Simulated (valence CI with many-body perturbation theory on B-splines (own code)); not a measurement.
**Rn81+: E2, E3, M1, M2 decay**

Computed by valence CI with perturbative core correlation (CI+MBPT): three valence electrons over a frozen Dirac-Fock core [He], a basis of 11 s, 11 p, 9 d, 7 f, 5 g, 2 h, 1 i functions for each j, with the one-electron correlation potential Σ1 (screened to all orders), the two-electron term Σ2, the three-electron term Σ3, Breit, model QED; selected single and double excitations, second order for the rest (own B-spline code, finite nucleus).

The last digits are not significant, and no measured levels were compared; by estimate large intervals hold to a few tenths of a per cent, small ones and those within an open d or f shell to about a per cent.

Lines 1 to 40 of 40 in falling wavelength, among levels below 1484.7 Ry, chosen from the decays that carry over 1 % of a level's rate. Wavelengths and rates use the calculated energies. Electric multipoles are in the length gauge, E1 and E2 with the static RPA response of the core. S is in atomic units (e²a₀⁴ for E2 and M2, e²a₀⁶ for E3), for M1 in squared Bohr magnetons. Weak lines are less certain than strong ones. Lines between different terms over intervals too small for the method are left out, as are lines whose strength nearly cancels. The highest levels of a list are the least certain.

Levels are named by their leading jj configuration (3d3/2^4 stands for four electrons in 3d with j = 3/2), which in mixed levels can hold well under half, so a name can repeat and another be missing. Letters in brackets count levels of one name in rising energy.

```
λ vac (Å)                          Upper                       Lower  Type   A (s⁻¹)  S (a.u.)
    4.357     (2s 2p1/2 2p3/2) J=3/2 [a]          (2s 2p1/2^2) J=1/2    M1  1.24e+11  1.52e+00
    4.292         (2s 2p1/2 2p3/2) J=5/2          (2s 2p1/2^2) J=1/2    E2  1.45e+09  1.13e-05
    4.263         (2s 2p3/2 3d5/2) J=9/2      (2s 2p1/2 3d5/2) J=7/2    M1  1.12e+11  3.23e+00
    4.205             (2s^2 2p3/2) J=3/2          (2s^2 2p1/2) J=1/2    M1  1.11e+11  1.22e+00
    3.821         (2s 2p1/2 2p3/2) J=5/2          (2s^2 2p1/2) J=1/2    M2  2.42e+08  1.06e-06
    1.002     (2s 2p1/2 3p1/2) J=1/2 [a]  (2s 2p1/2 2p3/2) J=3/2 [a]    E2  5.91e+12  1.06e-05
   0.9992             (2s^2 3p1/2) J=1/2          (2s^2 2p3/2) J=3/2    E2  7.52e+12  1.34e-05
   0.9992             (2s^2 3p1/2) J=1/2          (2s^2 2p3/2) J=3/2    M1  2.99e+11  2.21e-02
   0.9461         (2s 2p3/2 3p3/2) J=7/2          (2s 2p3/2^2) J=3/2    E2  2.73e+11  1.48e-06
   0.9364         (2s 2p3/2 3p3/2) J=7/2          (2s 2p3/2^2) J=5/2    E2  2.72e+12  1.40e-05
   0.9354     (2s 2p3/2 3p3/2) J=1/2 [b]          (2s 2p3/2^2) J=3/2    E2  4.76e+12  6.09e-06
   0.9337             (2s^2 3p3/2) J=3/2          (2s^2 2p3/2) J=3/2    E2  3.88e+12  9.83e-06
   0.9259     (2s 2p3/2 3p3/2) J=1/2 [b]          (2s 2p3/2^2) J=5/2    E2  1.47e+12  1.78e-06
   0.9167         (2s 2p3/2 3d5/2) J=9/2          (2s 2p3/2^2) J=5/2    M2  2.92e+11  1.69e-06
   0.9167         (2s 2p3/2 3d5/2) J=9/2          (2s 2p3/2^2) J=5/2    E3  1.86e+10  3.22e-07
   0.7670         (2s 2p3/2 3p3/2) J=7/2      (2s 2p1/2 2p3/2) J=5/2    E2  1.92e+12  3.63e-06
   0.7650         (2s 2p3/2 3p3/2) J=7/2  (2s 2p1/2 2p3/2) J=3/2 [a]    E2  3.19e+12  5.97e-06
   0.7644     (2s 2p3/2 3p3/2) J=1/2 [b]  (2s 2p1/2 2p3/2) J=3/2 [b]    E2  4.44e+12  2.07e-06
   0.7641             (2s^2 3p3/2) J=3/2          (2s^2 2p1/2) J=1/2    E2  4.94e+12  4.59e-06
   0.7538         (2s 2p3/2 3d5/2) J=9/2      (2s 2p1/2 2p3/2) J=5/2    M2  1.45e+11  3.14e-07
   0.7538         (2s 2p3/2 3d5/2) J=9/2      (2s 2p1/2 2p3/2) J=5/2    E3  2.00e+10  8.80e-08
   0.7518         (2s 2p3/2 3d5/2) J=9/2  (2s 2p1/2 2p3/2) J=3/2 [a]    E3  4.17e+10  1.80e-07
   0.7512  (2p1/2 2p3/2 3d3/2) J=5/2 [a]      (2s 2p1/2 2p3/2) J=1/2    E2  8.78e+12  1.12e-05
   0.7505      (2p1/2 2p3/2 3d3/2) J=7/2  (2s 2p1/2 2p3/2) J=3/2 [b]    E2  1.40e+13  2.38e-05
   0.7489         (2s 2p1/2 3d3/2) J=5/2          (2s^2 2p1/2) J=1/2    E2  1.97e+13  2.49e-05
   0.7481          (2p1/2^2 3d3/2) J=3/2          (2s 2p1/2^2) J=1/2    E2  2.85e+13  2.38e-05
   0.7469  (2p1/2 2p3/2 3d3/2) J=5/2 [a]      (2s 2p1/2 2p3/2) J=5/2    E2  6.63e+12  8.26e-06
   0.7462      (2p1/2 2p3/2 3d3/2) J=7/2      (2s 2p1/2 2p3/2) J=5/2    E2  1.21e+13  1.99e-05
   0.7450  (2p1/2 2p3/2 3d3/2) J=5/2 [a]  (2s 2p1/2 2p3/2) J=3/2 [a]    E2  1.22e+13  1.51e-05
   0.7450  (2p1/2 2p3/2 3d3/2) J=3/2 [a]  (2s 2p1/2 2p3/2) J=3/2 [a]    E2  2.03e+13  1.67e-05
   0.7446  (2p1/2 2p3/2 3d3/2) J=1/2 [a]  (2s 2p1/2 2p3/2) J=3/2 [a]    E2  2.60e+13  1.06e-05
   0.7443      (2p1/2 2p3/2 3d3/2) J=7/2  (2s 2p1/2 2p3/2) J=3/2 [a]    E2  2.59e+12  4.23e-06
   0.7384     (2s 2p3/2 3d5/2) J=3/2 [a]          (2s^2 2p3/2) J=3/2    E2  3.83e+13  3.00e-05
   0.7381         (2s 2p1/2 3d5/2) J=3/2          (2s^2 2p1/2) J=1/2    E2  3.70e+13  2.89e-05
   0.7381     (2s 2p1/2 3d5/2) J=5/2 [b]          (2s^2 2p1/2) J=1/2    E2  3.08e+13  3.61e-05
   0.7376         (2s 2p3/2 3d5/2) J=1/2          (2s^2 2p3/2) J=3/2    E2  3.11e+13  1.21e-05
   0.7374  (2p1/2 2p3/2 3d5/2) J=7/2 [a]      (2s 2p1/2 2p3/2) J=5/2    E2  1.63e+12  2.55e-06
   0.7367      (2p1/2 2p3/2 3d5/2) J=9/2      (2s 2p1/2 2p3/2) J=5/2    E2  3.05e+13  5.90e-05
   0.7356  (2p1/2 2p3/2 3d5/2) J=7/2 [a]  (2s 2p1/2 2p3/2) J=3/2 [a]    E2  2.75e+13  4.24e-05
   0.7347     (2s 2p3/2 3d5/2) J=7/2 [b]          (2s^2 2p3/2) J=3/2    E2  2.05e+13  3.14e-05
```

Time and hardware: the calculation behind this took 1.9 min of wall time on one thread of Arm Neoverse V1. The host was shared with other jobs, which can slow a run.
